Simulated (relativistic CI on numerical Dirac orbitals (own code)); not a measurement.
## One change at a time: Fr LII

Base calculation: Dirac-Coulomb-Breit CI, KLI orbitals optimised for each configuration, model QED (radiative potential, 1s self-energy scaled to tabulated hydrogen-like ionisation energies), unscaled Slater integrals.

Configurations in the expansion (outside the closed core [Ar] 3d10): 4s²4p⁶, 4s²4p⁵4d, 4s²4p⁵4f, 4s4p⁶4d, 4s4p⁶4f, 4p⁶4d4f, 4s²4p⁵5s, 4p⁶4d², 4p⁵4d³, 4p⁵4d²4f, 4p⁵4d²5s, 4p⁶4f², 4p⁵4d4f², 4p⁵4f³, 4p⁵4f²5s. Double excitations out of closed p, d and f shells are left out; levels of such configurations are missing from the list, as are those of other unlisted configurations, and high levels can miss mixing partners.

Variants: (1) one mean potential for all configurations. Shifts of the energy above 4s²4p⁶ ¹S0, in eV, for the lowest level and the first level of each name with at least 55 % of one term (blank where a level changes its place among those of its configuration and J or its character, or is not in the variant):

```csv
Level,Base,Δ(1)
4s²4p⁶ ¹S0,0.000,0.000
4s²4p⁵4d ³P°0,195.154,-0.030
4s²4p⁵4d ³P°1,202.074,-0.031
4s²4p⁵4d ³F°3,204.830,-0.031
4s²4p⁵4d ³F°4,246.017,-0.030
4s²4p⁵4d ³D°3,256.185,-0.032
4s²4p⁵4d ³F°2,423.796,-0.029
4s²4p⁵4f ³D1,485.641,-0.213
4s²4p⁵4f ³D2,493.168,-0.217
4s²4p⁵4f ³G4,495.518,-0.225
4s²4p⁵4f ³G5,505.645,-0.228
4s²4p⁵4f ³F4,514.388,-0.225
4s²4p⁵4f ¹D2,516.012,-0.232
4s4p⁶4d ³D1,581.617,-0.002
4s4p⁶4d ³D2,584.474,+0.001
4s4p⁶4d ³D3,623.734,+0.002
4s4p⁶4d ¹D2,634.310,+0.007
4s²4p⁵4f ³G3,716.495,-0.236
4s4p⁶4f ³F°2,870.692,-0.186
4s4p⁶4f ³F°3,872.706,-0.187
4s4p⁶4f ³F°4,883.547,-0.191
4s4p⁶4f ¹F°3,888.536,-0.190
```

At this charge energies of transitions that change n are usually good to better than 1 %, and those within a shell (Δn = 0) to a few per cent.

Ionisation energy from the two ground configurations alone: base 3048.64 eV. The NIST ASD value (theoretical) is 3049 eV.

LS names give the leading component of a level, which can be under half, so a name can repeat, a term be missing and a line seem to break the LS rules.

Cost: of two timed runs behind this, the shorter needed 1.3 s of wall time and the longer 1.9 s, on one thread of AMD EPYC 7R43 (Zen 3). The hosts were shared, so the times are rough.
